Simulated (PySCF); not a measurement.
From a computed spectrum to the compound

A species of 5 atoms with charge 2 has these harmonic modes (PBE0, small Gaussian bases with core potentials, PySCF 2.14.0):

| cm⁻¹ | km/mol | symmetry |
| --- | --- | --- |
| 90 | 6.3 | b2 |
| 154 | 5.8 | b1 |
| 428 | 7.9 | a1 |
| 494 | 14.5 | b2 |
| 737 | 35.3 | b1 |
| 840 | 253.8 | a1 |
| 869 | 1.4 | a1 |
| 907 | 131.6 | b2 |
| 2119 | 366.7 | a1 |

Problem. Which species is it, and in which structure?

Solution. [Ce(CO3)]2+ (singlet):
```xyz
5

Ce    0.0000    0.0000   -0.7195
O     1.0842    0.0000    0.9430
O    -1.0842    0.0000    0.9430
C     0.0000    0.0000    1.8612
O     0.0000    0.0000    3.0107
```
Ideal gas at 298.15 K and 1 bar: S = 316.1 J/(mol K), Cp = 70.6 J/(mol K), H − H(0 K) = 15.6 kJ/mol (rigid rotor, harmonic modes, spin degeneracy alone). 
 Other answers can fit too; this one was computed.

Cost: the PySCF run behind this (5 atoms in its input) needed 46 s on 2 threads of Arm Neoverse V1. The host was shared with other jobs.
